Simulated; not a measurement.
All-electron atom: Fr7+ in [Hg].

Method: scalar-relativistic Kohn-Sham, r2SCAN, spin-polarised, spherical densities, finite nucleus; meta-GGA in the generalised Kohn-Sham scheme; Fermi nuclear charge, rms radius 5.6951 fm; computed with a radial shooting solver on a logarithmic mesh with Libxc functionals.

Energy parts (hartree):
part                       energy
total                 -24240.5762
kinetic                27887.4668
electron-nucleus      -60624.8503
Hartree                 8922.5317
exchange-correlation    -425.7244

Orbitals (lengths in bohr, moments of r in powers of bohr; r(90%) holds 90 % of the orbital's charge):
| orbital | occ. | eigenvalue (hartree) | <r^4> | r(90%) |
|---|---|---|---|---|
| 1s | 2 | -3730.531 | 2.627e-07 | 0.0273 |
| 2s | 2 | -686.2342 | 0.00003692 | 0.0970 |
| 2p | 6 | -580.6733 | 0.00003198 | 0.0935 |
| 3s | 2 | -172.0818 | 0.001308 | 0.235 |
| 3p | 6 | -142.2126 | 0.001506 | 0.244 |
| 3d | 10 | -113.9416 | 0.001161 | 0.230 |
| 4s | 2 | -44.24301 | 0.02736 | 0.501 |
| 4p | 6 | -34.42623 | 0.03718 | 0.541 |
| 4d | 10 | -23.72044 | 0.04820 | 0.580 |
| 4f | 14 | -12.12049 | 0.06399 | 0.621 |
| 5s | 2 | -11.30089 | 0.5607 | 1.06 |
| 5p | 6 | -8.39680 | 0.9239 | 1.21 |
| 5d | 10 | -5.13467 | 2.041 | 1.48 |
| 6s | 2 | -3.76553 | 11.00 | 2.24 |

The highest occupied level is 6s at -102.47 eV. Summed over all electrons, <r^2> = 29.46 bohr^2, which gives a Langevin (diamagnetic) susceptibility term of -23.3 x 10^-6 cm^3/mol. The electron density at the nucleus is 4.458e+06 e/bohr^3 (large components only).

Cost: the calculation behind this needed 0.22 s of wall time on one thread (processor not recorded).
